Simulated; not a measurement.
Results of a calculation; reference values are marked as such.
Species: the flerovium ion Fl0.8+. Configuration: [Rn] 5f14 6d(up 5, down 4.2) 7s2 7p2 (fractional occupations, a model configuration). Code: a radial shooting solver on a logarithmic mesh with Libxc functionals. Model: scalar-relativistic Kohn-Sham, LDA (Slater exchange, Perdew-Wang correlation), spin-polarised, spherical densities, finite nucleus; open shells are filled with parallel spins first (spin-orbit coupling, left out, can overturn this in heavy ions); Fermi nuclear charge, rms radius 6.1 fm (estimated from 0.836 A^(1/3) + 0.57 fm). Some entries of the table are withheld. Estimate them.

orbital,occ.,eigenvalue (eV),<r^2> (bohr^2),<1/r> (bohr^-1)
1s up,1,-201690.9,0.0001319,196.1
1s down,1,-201690.9,0.0001319,196.1
2s up,1,-41441.29,0.001913,46.29
2s down,1,-41441.24,0.001913,46.29
2p up,3,-30736.53,0.002035,32.16
2p down,3,-30736.48,0.002035,32.16
3s up,1,-11164.45,0.01251,16.40
3s down,1,-11164.42,0.01251,16.40
3p up,3,-8316.629,0.01527,12.60
3p down,3,-8316.598,0.01527,12.60
3d up,5,-6650.057,0.01310,11.29
3d down,5,-6650.019,0.01310,11.29
4s up,1,-3225.267,0.05582,7.155
4s down,1,-3225.220,0.05582,7.155
4p up,3,-2304.554,0.07167,5.738
4p down,3,-2304.508,0.07167,5.738
4d up,5,-1671.478,0.07739,5.120
4d down,5,-1671.427,0.07739,5.120
4f up,7,-1092.248,0.06958,4.754
4f down,7,-1092.200,0.06958,4.754
5s up,1,-860.5891,0.2134,3.403
5s down,1,-860.4967,0.2134,3.403
5p up,3,-551.7024,0.2898,2.753
5p down,3,-551.6112,0.2898,2.753
5d up,5,-319.3608,0.3703,2.353
5d down,5,-319.2565,0.3702,2.353
6s up,1,-172.3913,0.8655,1.563
6s down,1,-172.0892,0.8644,1.564
5f up,7,-108.0694,0.5239,1.926
5f down,7,-107.9112,0.5231,1.927
6p up,3,(1),1.357,1.201
6p down,3,(2),1.353,1.202
6d up,5,-26.1322,2.631,0.8530
6d down,4.2,-25.4284,2.598,0.8577
7s up,1,-23.5626,4.950,0.6094
7s down,1,-22.5416,4.891,0.6141
7p up,2,-9.6726,10.79,0.4027
7p down,0,-8.4867,11.21,0.3987

Answer. 
(1) 6p up eigenvalue (eV): -87.1835
(2) 6p down eigenvalue (eV): -86.7212

The run behind this needed 0.36 s of wall time on one thread (processor not recorded).
